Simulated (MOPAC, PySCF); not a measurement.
C$_{8}$H$_{14}$Si, SMILES `CC1=C(C)[Si](C)(C)C=C1`, neutral singlet in the gas phase. 

Cartesian coordinates (Å):
```xyz
23

C      2.9432    -0.4660    -0.0752
C      1.4476    -0.4697    -0.2271
C      0.5609     0.3807     0.3567
C      0.8778     1.5147     1.2844
Si    -1.1668    -0.1274    -0.2169
C     -2.0278     1.2254    -1.2106
C     -2.2687    -0.6865     1.2087
C     -0.4954    -1.5346    -1.2621
C      0.8469    -1.5143    -1.1124
H      3.4348    -0.3382    -1.0556
H      3.2971    -1.4313     0.3275
H      3.3018     0.3306     0.5901
H      1.9545     1.6306     1.4833
H      0.5104     2.4748     0.8792
H      0.3731     1.3845     2.2587
H     -2.9846     0.8686    -1.6259
H     -1.3926     1.5574    -2.0465
H     -2.2430     2.0997    -0.5739
H     -3.2301    -1.0801     0.8399
H     -2.4879     0.1561     1.8856
H     -1.7750    -1.4777     1.7941
H     -0.9963    -2.2713    -1.8942
H      1.5201    -2.2260    -1.6078
```
Charge 0, spin multiplicity 1.

All levels are single points at this geometry (B3LYP-D3(BJ)/def2-SVP); Pople sets use spherical d functions. Orbital energies aren't observables, and empty levels follow the basis.

PM7 in MOPAC gives gap (eV) = 9.08.

Q: Estimate the gap (eV) from each of these levels: ωB97X-D3(BJ)/def2-TZVP in PySCF; B3LYP/3-21G in PySCF; B3LYP/6-311+G** in PySCF; B3LYP/LANL2DZ in PySCF; M06-2X/6-31G* in PySCF; PBE/6-31G* in PySCF; HF/3-21G in PySCF; HF/STO-3G in PySCF.

A: 
```json
[
 {"level": "ωB97X-D3(BJ)/def2-TZVP in PySCF", "gap (eV)": "9.44"},
 {"level": "B3LYP/3-21G in PySCF", "gap (eV)": "4.90"},
 {"level": "B3LYP/6-311+G** in PySCF", "gap (eV)": "4.70"},
 {"level": "B3LYP/LANL2DZ in PySCF", "gap (eV)": "4.84"},
 {"level": "M06-2X/6-31G* in PySCF", "gap (eV)": "7.15"},
 {"level": "PBE/6-31G* in PySCF", "gap (eV)": "3.26"},
 {"level": "HF/3-21G in PySCF", "gap (eV)": "11.05"},
 {"level": "HF/STO-3G in PySCF", "gap (eV)": "12.91"}
]
```
